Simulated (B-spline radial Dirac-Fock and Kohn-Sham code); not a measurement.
Scattering functions of Re⁶⁺

System: the Re⁶⁺ ion, [Xe] 4f14 5d1.

These are calculated numbers from a B-spline atomic structure program; the model is relativistic Hartree-Fock (Dirac-Fock) wave functions, averaged over the configuration. f₀ is the Fourier transform of the spherical electron density, S the Waller-Hartree incoherent function, and s = sin θ/λ. The electron scattering factor follows from the Mott-Bethe formula f_e = 0.023934 Å⁻¹·(Z − f₀)/s².

| s (Å⁻¹) | f₀ | S | f_e (Å) |
| --- | --- | --- | --- |
| 0 | 69.000 | 0.000 | – |
| 0.09 | 67.546 | 1.403 | 22.025 |
| 0.11 | 66.857 | 2.034 | 16.106 |
| 0.13 | 66.056 | 2.746 | 12.667 |
| 0.15 | 65.152 | 3.519 | 10.475 |
| 0.18 | 63.635 | 4.756 | 8.396 |
| 0.22 | 61.376 | 6.476 | 6.737 |
| 0.27 | 58.316 | 8.635 | 5.478 |
| 0.32 | 55.154 | 10.738 | 4.639 |
| 0.39 | 50.804 | 13.559 | 3.807 |
| 0.47 | 46.186 | 16.596 | 3.122 |
| 0.57 | 41.101 | 20.052 | 2.497 |
| 0.68 | 36.340 | 23.373 | 2.001 |
| 0.82 | 31.292 | 27.022 | 1.556 |
| 0.99 | 26.373 | 30.915 | 1.187 |
| 1.19 | 22.030 | 34.975 | 0.895 |
| 1.44 | 18.392 | 39.453 | 0.653 |
| 1.74 | 15.706 | 44.047 | 0.469 |
| 2.09 | 13.536 | 48.251 | 0.337 |
| 2.52 | 11.209 | 51.964 | 0.240 |
| 3.04 | 8.736 | 55.127 | 0.172 |
| 3.67 | 6.636 | 57.908 | 0.121 |
| 4.42 | 5.296 | 60.335 | 0.085 |

f₀ starts at the number of electrons, 69, and has fallen to half at s ≈ 0.73 Å⁻¹. The sum of ⟨r²⟩ over the electrons is 25.06 bohr². For an ion f_e diverges as s goes to zero, because of the net charge.
